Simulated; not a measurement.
Values are calculated unless marked as measured or tabulated.
Pu XLVI, 49 electrons, occupied as [Kr] 4d10 4f3.

Level of theory: scalar-relativistic Kohn-Sham, PBE, spin-unpolarised, spherical densities, point nucleus (a radial shooting solver on a logarithmic mesh with Libxc functionals).

Energy parts (Ry):
total: -56584.5290
kinetic: 67746.8300
electron-nucleus: -136655.7386
Hartree: 13141.5137
exchange-correlation: -817.1341

Orbitals (lengths in bohr, moments of r in powers of bohr; r(max) is where P^2 peaks; r(90%) holds 90 % of the orbital's charge):
orbital,occ.,eigenvalue (Ry),r(max),<r>,<r^4>,r(90%)
1s,2,-9143.328,0.007795,0.01320,1.737e-07,0.0245
2s,2,-1842.093,0.04666,0.05541,0.00002354,0.0867
2p,6,-1542.870,0.04016,0.05199,0.00002198,0.0851
3s,2,-575.2666,0.1320,0.1424,0.0008094,0.209
3p,6,-492.3747,0.1353,0.1469,0.0009729,0.219
3d,10,-424.0417,0.1106,0.1335,0.0007433,0.206
4s,2,-242.6561,0.2864,0.2946,0.01337,0.418
4p,6,-213.6563,0.3039,0.3126,0.01735,0.447
4d,10,-186.8517,0.3013,0.3144,0.01882,0.459
4f,3,-161.4344,0.2504,0.2922,0.01486,0.436

The highest occupied level is 4f at -2196.4 eV. For comparison, the ionisation energy in NIST's Atomic Spectra Database is 2230 eV (theoretical). In exact Kohn-Sham theory the highest level is minus the ionisation energy; the functional's error, spin-orbit coupling or QED terms that a run lacks, the filling of open shells and the uncertainty of a tabulated value can all part the two.

Beside tabulated values, note that spin-unpolarised runs miss the spin-polarisation part of the exchange energy of open shells, and scalar-relativistic runs lack spin-orbit coupling.

Cost: the run behind this took 0.16 s of wall time on one thread (processor not recorded).
